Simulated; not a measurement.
Values are calculated unless marked as measured or tabulated.
Polarisability of neutral uranium, [Rn] 5f3 6d1 7s2, at imaginary frequency. Code: a radial shooting solver on a logarithmic mesh with Libxc functionals. Model: scalar-relativistic Kohn-Sham, PBE, spin-polarised, spherical densities, finite nucleus; open shells are filled with parallel spins first (spin-orbit coupling, left out, can overturn this in heavy ions); Fermi nuclear charge, rms radius 5.8571 fm. Response by self-consistent Sternheimer equations with the Hartree and adiabatic LDA kernel, the relativistic mass of each level held fixed and spin-orbit coupling left out.

| w (hartree) | alpha1(iw) (bohr^3) |
|---|---|
| 0.00266 | 152.6 |
| 0.0143 | 150.4 |
| 0.0360 | 140.2 |
| 0.0697 | 117.8 |
| 0.118 | 87.41 |
| 0.186 | 58.39 |
| 0.280 | 37.02 |
| 0.413 | 23.30 |
| 0.605 | 14.77 |
| 0.892 | 9.283 |
| 1.35 | 5.555 |
| 2.12 | 3.028 |
| 3.59 | 1.430 |
| 6.94 | 0.5214 |
| 17.5 | 0.1157 |

Static values: alpha1 = 152.7 bohr^3 (22.63 angstrom^3; uncoupled 307.1). Recommended static value: 129 bohr^3 (Schwerdtfeger and Nagle, 2023 table).

The run behind this took 2.2 s (wall time) on one thread (processor not recorded).
